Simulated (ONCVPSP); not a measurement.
## Building the ONCV potential for Be (Z = 4) (PBE, scalar-relativistic).

Be (Z = 4), optimised norm-conserving Vanderbilt (ONCV), made with ONCVPSP 4.0.1 (PBE, scalar-relativistic). Core [He], reference 2s1 (charge +1). Waves: 2s: rc 1.95 bohr, ncon 3, nbas 7, qcut 3.2 1/bohr, 3 projectors, debl 3.7 Ha; p scattering state at 0.11 Ha: rc 1.65 bohr, ncon 4, nbas 7, qcut 5.4 1/bohr, 2 projectors, debl 1.7 Ha; d scattering state at 0.32 Ha: rc 2.10 bohr, ncon 4, nbas 8, qcut 5.1 1/bohr, 2 projectors, debl 2 Ha. Local part: polynomial inside 1.65 bohr (lpopt 3, dvloc0 4 Ha). Core correction: Teter function, fcfact 2, rcfact 1.6.

In the p channel the program set the typed energies aside and used 0.050, 1.750 Ha.

All-electron outer shells of the reference configuration (PBE, scalar-relativistic, ld1.x):

| shell | level (eV) | outermost node (bohr) | outermost maximum (bohr) |
| --- | --- | --- | --- |
| 1s | -117.79 | – | 0.27 |
| 2s | -13.70 | 0.59 | 1.89 |

Calculated quality:

```json
{
  "Cutoffs needed": "4.9 Ha and 27 Ha (the cutoffs (Ha) at which the residual kinetic energy of the hardest occupied pseudo-wave falls to 1 and 0.1 mHa per electron) The cutoffs count occupied waves only; projector 2 of the s channel, the hardest unoccupied one, needs 44 Ha at the loose tolerance.",
  "Ghost test": "no bound ghost flagged; no localised positive-energy state flagged",
  "Largest excitation error": "+16 meV (all-electron minus pseudo) for 2s1 2p1, out of 4 test configurations",
  "rms error of d²Exc/dni dnj": "6.35 mHa without and 2.06 mHa with the model core"
}
```

Generation and tests took about 2.9 s on one core of a shared server CPU.
